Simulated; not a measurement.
Reaction (substitution at a C–C bond): `O=C(CC(=O)C(F)(F)F)c1ccccc1` + H₂S → `Sc1ccccc1` + `O=CCC(=O)C(F)(F)F`

Gas-phase electronic energies from the program, PBE0-D4/def2-TZVP geometries. CBS: MP2 limit from def2 TZ/QZ plus the TZ coupled-cluster correction, frozen cores. This one scheme is used for every species. DFT in def2-TZVPP. B3LYP here is the variant with VWN-RPA as its local correlation; programs differ in this. One conformer a species, not always the lowest.

| level | ΔE (kJ/mol) | difference from CCSD(T)/CBS |
| --- | --- | --- |
| revPBE-D4 | 43.8 | -7.5 |
| B3LYP-D4 | 49.2 | -2.1 |
| PBE-QIDH | 50.3 | -1.0 |
| PBE | 40.7 | -10.6 |
| PBE0 | 45.2 | -6.1 |
| r2SCANh | 49.3 | -2.0 |
| LC-ωPBE | 46.2 | -5.1 |
| CCSD(T)/def2-SVP | 62.1 | 10.8 |
| SCS-MP2/def2-TZVPP | 49.0 | -2.3 |
| CCSD/CBS(def2) | 50.1 | -1.2 |
| CCSD(T)/CBS | 51.3 | 0 |

Largest T1 diagnostic among the species: 0.014.

At CCSD(T), def2-SVP lies +10.8 kJ/mol from the extrapolated value and def2-TZVPP +3.2 kJ/mol. From PBE to PBE0 (25 % exact exchange), in def2-TZVPP and without D4, ΔE moves by +4.5 kJ/mol.

CCSD(T)/CBS has its own doubt, a few kJ/mol and more with outer-core shells, so smaller differences from it don't rank the levels.

Wall times of runs on species here: PBE0-D4/def2-TZVP vibrational analysis (3 runs), 2.9 s to 2.8 min each. They ran on 2 threads of AMD EPYC 7R13 (where recorded), plus one NVIDIA H100 GPU for 2 of the runs. Some shared hosts and GPUs; development build.
